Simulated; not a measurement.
Isomers

Structures of C2H5NSi, closed shell, relaxed at PBE0-D4/def2-TZVP (vibrations not checked; lower isomers may exist, and structures with a doubtful reference or unclear bonds are left out). Program: an electronic-structure code. Basis: def2-TZVPP. Cores are frozen in the correlated methods. B3LYP uses VWN-RPA correlation.

**Question.** Rank them by CCSD(T) energy, lowest first, and give each one's height above the lowest. Links in brackets join atoms within 1.22 times the sum of their covalent radii (1.1 for two metals). (An estimate is asked for; the value comes from the calculation.)
A.
C₂H₅NSi ([CH2][CH][Si][NH2])
```
9
angstrom
N -0.9745 1.4628 -1.6607
Si -1.4778 0.6181 -0.2611
C 0.0521 -0.4540 -0.0244
C 0.0797 -1.3061 1.0026
H -0.0951 1.3477 -2.1431
H 0.9230 -0.4189 -0.6826
H -1.5590 2.1554 -2.1007
H 0.9222 -1.9609 1.2114
H -0.7616 -1.3814 1.6895
```
B.
C₂H₅NSi (N1C2[SiH2]C12)
```
9
angstrom
Si -0.2885 0.8346 0.0244
C 0.1228 -0.6188 -1.0058
C 0.3568 -0.8151 0.4769
N -0.6652 -1.6048 -0.2391
H -1.6830 1.2493 0.2994
H -0.2712 -2.5288 -0.4237
H 0.7043 1.9316 0.0126
H 0.8033 -0.8975 -1.7971
H 1.2333 -1.2582 0.9268
```
C.
C₂H₅NSi ([CH2][N][Si][CH3])
```
9
angstrom
C -0.2618 1.4191 -0.9442
Si -1.2828 0.5349 0.4066
C 0.4504 -1.7086 1.0659
N -0.2214 -0.7163 0.7156
H -0.2332 0.7992 -1.8464
H -0.7189 2.3760 -1.2044
H 0.7688 1.5931 -0.6243
H 0.3516 -2.6779 0.5651
H 1.1736 -1.6547 1.8870
```
D.
C₂H₅NSi ([SiH2][NH]1[CH][CH]1)
```
9
angstrom
N 0.4684 0.1413 0.1536
Si -0.5683 1.5816 -0.6235
C -0.0891 -1.2210 0.1611
C -0.1716 -0.5965 1.2721
H 0.4912 1.8204 -1.6941
H -1.3618 0.5402 -1.4131
H 1.4826 0.1853 0.2029
H -0.3389 -1.9459 -0.5920
H -0.5520 -0.3284 2.2403
```

**Answer.** Computed: A (0.00 kcal/mol), C (10.17 kcal/mol), B (57.13 kcal/mol), D (95.01 kcal/mol). Heights count from the lowest.

**Question.** Do PBE-D4, r2SCAN-D4, PBE0-D4, B3LYP-D4, wB97M-V, HF, MP2 give the same order? (Judge from chemistry; the calculation decides.)

**Answer.** By the calculation: All do.

T1 diagnostic: at most 0.018. The restricted Hartree–Fock reference is unstable towards an unrestricted one at one or more of these structures.

For scale, one of the runs: CCSD(T)/def2-TZVPP, 205 basis functions, launched by `dft run in.yaml --threads 2 --pin off --events-out ev --progress --plain --max-ram 4352MiB`. Hardware: 2 CPU threads of an Arm Neoverse V1, shared host. Wall time 73 s; peak host memory 2.6 GiB.
